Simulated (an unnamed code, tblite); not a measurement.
Cost and result up the ladder for `CCC(CC(F)(F)C(C)(F)F)S(C)(=O)=O` (29 atoms). The state is a singlet with charge 0. Geometry: r2SCAN-D4/def2-SVP.

Cartesian coordinates in Å:
```
C -2.9693 0.4223 -0.9539
C -2.3253 -0.8273 -0.3625
C -0.8806 -0.5919 0.0974
C 0.0598 -0.4221 -1.0946
C 1.3898 0.2738 -0.9106
F 1.9255 0.4796 -2.1508
F 2.2854 -0.5031 -0.2301
C 1.3599 1.6451 -0.2013
C 2.6118 2.4588 -0.3500
F 0.2797 2.3301 -0.6802
F 1.1158 1.4118 1.1302
S -0.3925 -2.0556 1.1326
C 0.7915 -1.4539 2.3382
O 0.2869 -3.0187 0.2506
O -1.5806 -2.4598 1.9026
H -2.9669 1.2513 -0.2276
H -2.4590 0.7777 -1.8633
H -4.0157 0.2193 -1.2277
H -2.3369 -1.6574 -1.0915
H -2.9063 -1.1714 0.5061
H -0.8543 0.2697 0.7841
H 0.2833 -1.4135 -1.5236
H -0.4621 0.1659 -1.8645
H 2.5070 3.3706 0.2538
H 2.7627 2.7236 -1.4035
H 3.4721 1.8768 0.0067
H 1.6814 -1.0628 1.8353
H 0.3041 -0.6942 2.9629
H 1.0328 -2.3447 2.9352
```

The unnamed code on 4 threads of Arm Neoverse V2 on a shared host; xTB runs through tblite. Times are rough, summed over both states, and most runs start from the orbitals of an earlier one. PBE0-D4/def2-SVP serves as the yardstick here, not as an exact answer. The other state is a triplet.

The xTB rows come from tblite.

xTB has no spin-polarisation term.

| level | functions | wall time | vertical triplet (eV) | difference from PBE0-D4/def2-SVP (eV) | remarks |
| --- | --- | --- | --- | --- | --- |
| GFN2-xTB | 79 | – | 7.15 | -0.28 | – |
| GFN1-xTB | 93 | – | 6.72 | -0.71 | – |
| PBE-D4/def2-SVP (with forces) | 284 | 60 s | 6.93 | -0.49 | HOMO above zero (triplet) |
| PBE0-D4/def2-SVP | 284 | 80 s | 7.42 | 0.00 | – |
